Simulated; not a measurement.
Reactions of C$_{4}$H$_{6}$O, SMILES `C=CC(=C)O`.

Calculated with an electronic-structure code (gas phase, PBE0-D4/def2-TZVP geometries, no zero-point term in ΔE). CCSD(T)/CBS is the MP2 limit (def2-TZVPP, def2-QZVPP) plus CCSD(T) − MP2 in def2-TZVPP, frozen cores. This one scheme is used for every species. Functionals use def2-TZVPP. Elements past krypton have def2 core potentials. For Ga, Se, Te outer-core shells are correlated without core-valence functions, which leaves a few kJ/mol of doubt a bond. Scalar relativity is left out up to krypton. One conformer a species, not always the lowest. Close contacts that the SMILES don't draw, and that count in the energies: Ga···O 2.18 Å in `C=C(O)[Se][GaH2]`.

| reaction | HF/CBS(def2) (eV) | B2PLYP (eV) | CCSD/CBS(def2) (eV) | ωB97X-V (eV) | CCSD(T)/CBS(def2) (eV) |
| --- | --- | --- | --- | --- | --- |
| `C=CC(=C)O` + H₂Te → `C=CC(=C)[TeH]` + H₂O | 0.09 | -0.13 | -0.26 | -0.06 | -0.32 |
| `C=CC(=C)O` → `C=COC=C` | 0.55 | 0.58 | 0.61 | 0.54 | 0.62 |
| `C=CC(=C)O` → `C#COCC` | 1.45 | 1.49 | 1.51 | 1.46 | 1.54 |
| `C=CC(=C)O` + `[GaH2][SeH]` → `C=C(O)[Se][GaH2]` + `C=C` | 0.61 | 0.48 | 0.44 | 0.43 | 0.41 |
| `C=CC(=C)O` + `C=N` → `C=C(O)C=N` + `C=C` | -0.23 | -0.29 | -0.26 | -0.29 | -0.28 |

Largest T1 diagnostic: 0.013, for `C=C(O)C=N`.

Wall times of runs on species here: CCSD(T)/def2-TZVPP single point (11 runs), 0.3 s to 5 min each. They ran on 2 to 4 threads of various AMD EPYC, Arm Neoverse and Intel Xeon processors (where recorded), plus one NVIDIA H100 GPU for 2 of the runs. Some shared hosts and GPUs; development build.
